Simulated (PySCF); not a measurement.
The aim was a calculation of C4H12Ge, charge -1, doublet, geometry from GFN2-xTB (a state made from the parent by changing its charge; the spin is typed, not shown lowest) (in this run its highest filled SCF level lies above zero, so its values depend strongly on the basis, on diffuse functions most of all) with TPSS/6-31G run with PySCF.

Here is a job for PySCF.
```python
from pyscf import gto, scf, dft

mol = gto.M(
    atom='''
C    -0.18628611   -1.92257854   -1.31585367
Ge   -0.04310753    0.11793310   -0.29813758
C     0.04327048    2.31383916    0.32673790
C    -1.37936622   -0.38228772    1.16976313
C     1.65483068   -0.37132498    0.73538698
H    -1.14334550   -2.03132044   -1.82015718
H    -0.09247176   -2.70019536   -0.56464315
H     0.60895256   -2.03958462   -2.04793934
H     0.21284443    2.37088112    1.39715706
H    -0.89216839    2.81440344    0.08917968
H     0,85304361    2.82552521   -0.18761060
H    -2.41225755   -0.24277892    0.84957366
H    -1.26937828   -1.42571518    1.45829435
H    -1.23161890    0.22796698    2.05844812
H     1.67131249   -1.43087593    0.98253315
H     2.55884440   -0.15825181    0.16424119
H     1.72099073    0.19019873    1.66511944
''',
    basis='6-31g',
    charge=-1,
    spin=1,
    verbose=4,
)

mf = dft.UKS(mol)
mf.xc = 'tpss'
mf.kernel()
mf.analyze()
```

Output, abridged:

```
PySCF version 2.14.0

[INPUT] verbose = 4
[INPUT] num. atoms = 17
[INPUT] num. electrons = 69
[INPUT] charge = -1
[INPUT] spin (= nelec alpha-beta = 2S) = 1
[INPUT] symmetry False subgroup None
[INPUT] Mole.unit = angstrom
[INPUT] Symbol           X                Y                Z      unit          X                Y                Z       unit  Magmom
[...]
nuclear repulsion = 360.697107271359
number of shells = 55
number of NR pGTOs = 226
number of NR cGTOs = 87
basis = 6-31g
ecp = {}

******** <class 'pyscf.dft.uks.UKS'> ********
method = UKS
initial guess = minao
damping factor = 0
level_shift factor = 0
DIIS = <class 'pyscf.scf.diis.CDIIS'>
diis_start_cycle = 1
diis_space = 8
diis_damp = 0
SCF conv_tol = 1e-09
SCF conv_tol_grad = None
SCF max_cycles = 50
direct_scf = True
direct_scf_tol = 1e-13
number electrons alpha = 35  beta = 34
XC library pyscf.dft.libxc version 7.1.2
    S. Lehtola, C. Steigemann, M. J. T. Oliveira, and M. A. L. Marques,  SoftwareX 7, 1–5 (2018)
XC functionals = tpss
    J. Tao, J. P. Perdew, V. N. Staroverov, and G. E. Scuseria,  Phys. Rev. Lett. 91, 146401 (2003)
    J. P. Perdew, J. Tao, V. N. Staroverov, and G. E. Scuseria,  J. Chem. Phys. 120, 6898 (2004)
    J. Tao, J. P. Perdew, V. N. Staroverov, and G. E. Scuseria,  Phys. Rev. Lett. 91, 146401 (2003)
    J. P. Perdew, J. Tao, V. N. Staroverov, and G. E. Scuseria,  J. Chem. Phys. 120, 6898 (2004)
radial grids:
    Treutler-Ahlrichs [JCP 102, 346 (1995); DOI:10.1063/1.469408] (M4) radial grids

becke partition: Becke, JCP 88, 2547 (1988); DOI:10.1063/1.454033
pruning grids: <function nwchem_prune>
grids dens level: 3
symmetrized grids: False
atomic radii adjust function: <function treutler_atomic_radii_adjust>
small_rho_cutoff = 0
Set gradient conv threshold to 3.16228e-05
tot grids = 194808
init E= -2234.97360538829

cycle= 1 E= -2235.75154888163  delta_E= -0.778  |g|= 0.656  |ddm|= 2.43

cycle= 2 E= -2234.4113075315  delta_E= 1.34  |g|= 1.24  |ddm|= 3.78
cycle= 3 E= -2235.7640847075  delta_E= -1.35  |g|= 0.571  |ddm|= 3.67
cycle= 4 E= -2236.0152611138  delta_E= -0.251  |g|= 0.12  |ddm|= 0.714

cycle= 5 E= -2235.7870745115  delta_E= 0.228  |g|= 0.401  |ddm|= 1.89

cycle= 6 E= -2235.87611246672  delta_E= -0.089  |g|= 0.331  |ddm|= 1.97
cycle= 7 E= -2236.0277991572  delta_E= -0.152  |g|= 0.0608  |ddm|= 1.29
cycle= 8 E= -2236.03005956915  delta_E= -0.00226  |g|= 0.0455  |ddm|= 0.219
cycle= 9 E= -2236.03463308393  delta_E= -0.00457  |g|= 0.0311  |ddm|= 0.409
[...]
converged SCF energy = -2236.03767949  <S^2> = 1.391603  2S+1 = 2.5625011
Total Energy =                       -2236.037679490000755
[...]
spin_pop of  11 H 1s       -0.00002
spin_pop of  11 H 2s       -0.00028
spin_pop of  12 H 1s       -0.00151
spin_pop of  12 H 2s       -0.00032
spin_pop of  13 H 1s       -0.00167
spin_pop of  13 H 2s       -0.00028
spin_pop of  14 H 1s       -0.00057
spin_pop of  14 H 2s       -0.00009
spin_pop of  15 H 1s       -0.00086
spin_pop of  15 H 2s        0.00002
spin_pop of  16 H 1s       -0.00076
spin_pop of  16 H 2s       -0.00015
 ** Mulliken Spin Density (per atom)  **
spin density of  0 C =     -0.16877
spin density of  1 Ge =     -0.33037
spin density of  2 C =      0.51984
spin density of  3 C =      0.02284
spin density of  4 C =      0.01329
spin density of  5 H =      0.00460
spin density of  6 H =     -0.00618
spin density of  7 H =      0.00471
spin density of  8 H =     -0.03604
spin density of  9 H =     -0.01745
spin density of  10 H =      1.00000
spin density of  11 H =     -0.00030
spin density of  12 H =     -0.00183
spin density of  13 H =     -0.00195
spin density of  14 H =     -0.00066
spin density of  15 H =     -0.00085
spin density of  16 H =     -0.00091
 ** Mulliken pop alpha/beta on meta-lowdin orthogonal AOs **
 ** Mulliken pop       alpha | beta **
In total            35.00000 | 34.00000
 ** Mulliken atomic charges   ( Nelec_alpha | Nelec_beta ) **
charge of  0C =     -0.49999  (     3.16561      3.33438 )
charge of  1Ge =      0.33947  (    15.66508     15.99545 )
charge of  2C =     -0.57854  (     3.54919      3.02935 )
charge of  3C =     -0.51775  (     3.27030      3.24745 )
charge of  4C =     -0.51331  (     3.26330      3.25001 )
charge of  5H =      0.07409  (     0.46526      0.46065 )
charge of  6H =      0.07467  (     0.45958      0.46575 )
charge of  7H =      0.07353  (     0.46559      0.46088 )
charge of  8H =      0.04982  (     0.45707      0.49311 )
charge of  9H =      0.04835  (     0.46710      0.48455 )
charge of  10H =      0.00000  (     1.00000      0.00000 )
charge of  11H =      0.07363  (     0.46303      0.46333 )
charge of  12H =      0.06883  (     0.46467      0.46650 )
charge of  13H =      0.07802  (     0.46002      0.46196 )
charge of  14H =      0.06971  (     0.46482      0.46547 )
charge of  15H =      0.07723  (     0.46096      0.46181 )
charge of  16H =      0.08223  (     0.45843      0.45934 )

WARN: System has nonzero charge -1; the dipole moment is origin-dependent.
Location of origin: [0. 0. 0.]

Dipole moment(X, Y, Z, Debye): -0.46568, -2.85200,  0.58731
```

**Question.** Diagnose this run.

**Answer.** A coordinate of atom 11 has a decimal comma. The run ends without an error, but with the wrong result: -2236.03768 Eh against -2236.21224 Eh for the correct input (109.5 kcal/mol). Signs: nuclear repulsion 360.70 Eh in place of 373.55 Eh; <S^2> 1.39 in place of 0.75. Mend: use a decimal point.
```diff
     atom='''
-C    -0.18628611   -1.92257854   -1.31585367
-Ge   -0.04310753    0.11793310   -0.29813758
-C     0.04327048    2.31383916    0.32673790
-C    -1.37936622   -0.38228772    1.16976313
-C     1.65483068   -0.37132498    0.73538698
-H    -1.14334550   -2.03132044   -1.82015718
-H    -0.09247176   -2.70019536   -0.56464315
-H     0.60895256   -2.03958462   -2.04793934
-H     0.21284443    2.37088112    1.39715706
-H    -0.89216839    2.81440344    0.08917968
-H     0,85304361    2.82552521   -0.18761060
-H    -2.41225755   -0.24277892    0.84957366
-H    -1.26937828   -1.42571518    1.45829435
-H    -1.23161890    0.22796698    2.05844812
-H     1.67131249   -1.43087593    0.98253315
-H     2.55884440   -0.15825181    0.16424119
-H     1.72099073    0.19019873    1.66511944
+C    -0.186286   -1.922579   -1.315854
+Ge   -0.043108    0.117933   -0.298138
+C     0.043270    2.313839    0.326738
+C    -1.379366   -0.382288    1.169763
+C     1.654831   -0.371325    0.735387
+H    -1.143345   -2.031320   -1.820157
+H    -0.092472   -2.700195   -0.564643
+H     0.608953   -2.039585   -2.047939
+H     0.212844    2.370881    1.397157
+H    -0.892168    2.814403    0.089180
+H     0.853044    2.825525   -0.187611
+H    -2.412258   -0.242779    0.849574
+H    -1.269378   -1.425715    1.458294
+H    -1.231619    0.227967    2.058448
+H     1.671312   -1.430876    0.982533
+H     2.558844   -0.158252    0.164241
+H     1.720991    0.190199    1.665119
 ''',
```
